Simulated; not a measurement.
Reaction R1 → 6 P1 + P2, each structure at its B3LYP-D3(BJ)/def2-TZVP stationary point, reached from a drawn start (curvature not checked).
R1: F6S (SMILES F[S](F)(F)(F)(F)F), charge 0, multiplicity 1.
P1: F atom, charge 0, multiplicity 2.
P2: S atom, charge 0, multiplicity 3.

P less R. No zero-point or thermal terms; singlets are restricted closed shells; open shells are unrestricted; no spin–orbit coupling.

Frozen-core correlation throughout.

Codes used: the program with Gaussian orbitals. All values are computed, each at the level named.

Total energies in hartree:

| structure | PBE/def2-TZVPP | CCSD(T)/cc-pV(T+d)Z |
|---|---|---|
| R1 | -996.766054 | -996.098050 |
| P1 | -99.669123 | -99.620360 |
| P2 | -397.938368 | -397.654444 |

Work out the reaction energy at each level in kJ/mol (1 hartree = 2625.49964 kJ/mol), and say how far PBE/def2-TZVPP lies from CCSD(T)/cc-pV(T+d)Z.


- PBE/def2-TZVPP: 6 × (-99.669123) + (-397.938368) − (-996.766054) = 0.812948 hartree = 2134.4 kJ/mol
- CCSD(T)/cc-pV(T+d)Z: 6 × (-99.620360) + (-397.654444) − (-996.098050) = 0.721446 hartree = 1894.2 kJ/mol
PBE/def2-TZVPP less CCSD(T)/cc-pV(T+d)Z: 240.2 kJ/mol. CCSD(T)/cc-pV(T+d)Z is the level counted from, the highest shown, and no exact or measured value.
